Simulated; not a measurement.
Spin states of SnF ([F][Sn]). Each multiplicity (2, 4) was relaxed separately, from its own PBE0/def2-TZVP with def2 ECPs geometry; that of the doublet:

```xyz
2

Sn    -0.4684    -0.4876    -0.7005
F      0.4684     0.4876     0.7005
```

Charge 0. Energies are electronic, without zero-point terms. Only these multiplicities were tried. The multiplicity alone is fixed; the spatial state is the one that the search reached.

**Question.** Give the order of the spin states from frozen-core CCSD(T)/def2-TZVP with def2 ECPs (unrestricted).

**Answer.** Doublet < quartet. The doublet lies lowest; the quartet follows 88.1 kcal/mol above it.

```json
[
 {"state": "doublet", "ΔE (kcal/mol)": "0.0", "<S²> of the reference": "0.77", "point group": "C∞v", "bonding": "same bonds", "Hessian": "minimum"},
 {"state": "quartet", "ΔE (kcal/mol)": "88.1", "<S²> of the reference": "3.76", "point group": "C∞v", "bonding": "same bonds", "Hessian": "minimum"}
]
```

- doublet: Bond lengths (Å): Sn1–F2 1.943.
- quartet: Distances (Å): Sn1–F2 1.933.

Frozen orbitals beyond the core potentials: 5. Spin–orbit coupling is left out, which matters for heavy atoms.
